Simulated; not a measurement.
Total energies of Si(SiH3)4 (Si₅H₁₂) from the program at PBE-D4/def2-TZVP, gas phase (1 Eh = 27.2114 eV = 2625.5 kJ/mol). The reference geometry is relaxed at PBE-D4/def2-SVP.

```json
{"state": "charge 0 singlet", "geometry": "reference", "energy (Eh)": "-1453.95628"}
{"state": "charge 1 doublet", "geometry": "reference", "energy (Eh)": "-1453.61601"}
{"state": "free Si atom (triplet)", "geometry": "–", "energy (Eh)": "-289.22285"}
{"state": "free H atom (doublet)", "geometry": "–", "energy (Eh)": "-0.49962"}
```

Problem. Work out the vertical ionisation energy to the doublet.

Solution. E(charge 1 doublet) − E(charge 0 singlet) = -1453.61601 − (-1453.95628) = 0.34027 Eh = 9.26 eV. For comparison, −ε of the highest occupied level is 6.96 eV at this level, 2.30 eV less.

Problem. What is the binding energy per atom against free atoms?

Solution. Atoms: 5 × (-289.22285) + 12 × (-0.49962) = -1452.10969 Eh. Binding: -1452.10969 − (-1453.95628) = 1.84659 Eh = 50.25 eV, or 2.96 eV for each of 17 atoms (no zero-point energy, no counterpoise term).

At PBE-D4/def2-TZVP the gap within one spin of the charge 1 doublet nearly closes, so an electron or hole may be smeared out by delocalisation error.

Run times: of two timed runs behind this (PBE-D4/def2-TZVP single point; inputs of 17 atoms), the shorter took 4.9 s of wall time and the longer 12 s, on 2 threads of AMD EPYC 7R13. Launch command: `dft run in.yaml --threads 2 --pin off --events-out ev --progress --plain --max-ram 22528MiB --backend cpu`. The hosts were shared, and the program was a development build.
